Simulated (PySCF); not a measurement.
# Vertical excitation energies

Species: C7H4N2S.
SMILES: `N#CC1=CSC2=C1NC=C2`

Computed with TDDFT wB97X-D/def2-SVPD, vertical, gas phase, core orbitals frozen in the response (PySCF). Geometry: GFN2-xTB; no solvent, vibrations or thermal averaging.

```
state  E (eV)  E (kJ/mol)  λ (nm)       f  |μ| (D)  symmetry  main configurations (H = HOMO, L = LUMO)
   S1    4.76         459   260.4   0.158     2.96        A′                                 H→L (90%)
   S2    5.10         492   243.2   0.168     2.95        A′                               H-1→L (87%)
   S3    5.65         545   219.3  0.0000     0.02         –                               H→L+1 (86%)
   S4    5.90         569   210.1  0.0000     0.02         –                             H-1→L+1 (82%)
   S5    6.29         606   197.3  0.0053     0.47        A″                   H→L+2 (76%), H→L+3 (9%)
   S6    6.39         617   193.9   0.198     2.86        A′                               H→L+4 (92%)
   S7    6.47         624   191.7   0.111     2.13        A′                H-2→L (72%), H-1→L+4 (17%)
   S8    6.74         651   183.9  0.0002     0.09         –                  H→L+5 (24%), H→L+8 (19%)
```

Triplets (Tamm–Dancoff): T1 3.22 eV, H→L (87%); T2 4.03 eV, H-1→L (91%); T3 4.76 eV, H→L+4 (65%), H-2→L (15%).

The lowest singlet lies at 4.76 eV (260 nm, ultraviolet) and is strong; its leading configuration is HOMO→LUMO (90%). The strongest level in the table is S6 at 6.39 eV (194 nm, f = 0.198). Löwdin shares by element: HOMO carbon 61% or more (atoms not listed hold the other 39%); LUMO carbon 44% or more, sulfur 17%, nitrogen 11% or more (atoms not listed hold the other 28%). Of the 8 states listed, 4 reach f = 0.01 and 3 stay under 0.0005. Orbital energies (eV): HOMO-3 -11.64, HOMO-2 -10.27, HOMO-1 -8.81, HOMO -8.21, LUMO 0.22, LUMO+1 1.57, LUMO+2 2.03. Weighted by f, the mean energy of these states is 5.66 eV. No computed singlet lies in the visible range (380 to 750 nm); the lowest, at 260 nm, stands 1.50 eV above its violet end (3.26 eV); a Tamm–Dancoff triplet lies at 385 nm, without intensity as long as spin–orbit coupling is left out. Symmetry labels in Cs follow from the direction of the transition dipole and are given only for states with f of 0.002 or more. Only the lowest 8 singlets were computed, as vertical energies without vibronic structure.

The TDDFT wB97X-D/def2-SVPD run behind this (14 atoms in its input) needed 99 s of wall time on one thread of Intel Xeon at 2.7 GHz, with a peak memory of 1 GiB. The host was shared with other jobs, which can slow a run.
